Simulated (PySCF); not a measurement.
Trend along the halogens: MO anions

CCSD(T) with double-zeta basis sets in PySCF, for the lowest determinant that a PBE0 search found; no spin–orbit coupling. De refers to high-spin ground-configuration atoms (the charge goes to the atom of lower measured ionisation energy or higher electron affinity, which is not always the lowest computed limit).

```
 M                       basis  reference, frozen orbitals  charged atom  state (unpaired electrons)  Re (Å)  ωe (cm⁻¹)  De (eV)
 F                 aug-cc-pVDZ                      RHF, 2            F−      singlet (closed shell)   1.552        728     0.78
 I  aug-cc-pVDZ-PP/aug-cc-pVDZ                      RHF, 5            I−      singlet (closed shell)   2.005        554     1.30
At  aug-cc-pVDZ-PP/aug-cc-pVDZ                      RHF, 5           At−      singlet (closed shell)   2.105        513      n/a
```

The shortest bond is that of OF⁻ (1.552 Å), the longest that of AtO⁻ (2.105 Å).

Down a group the atoms grow and get heavier, so bonds lengthen and wavenumbers fall; this series shows no clear exception.

Correlated steps freeze the inner cores (2 to 5 orbitals); shallow outer-core shells are correlated. Correlated levels converge slowly with the basis: in double zeta they bind strong bonds too weakly, by up to about 1 eV, and carry superposition errors of some tenths. These are scalar-relativistic numbers at best; spin–orbit coupling would shift them, the dissociation energy most. For an ion De counts to the pair picked by the measured ionisation energies or electron affinities, which need not be the lowest pair at this level. Where the molecule has an RHF reference, its open-shell atoms are computed with UHF. The CCSD T1 diagnostic is raised in AtO⁻, OF⁻, a sign that a single reference may not be enough there.
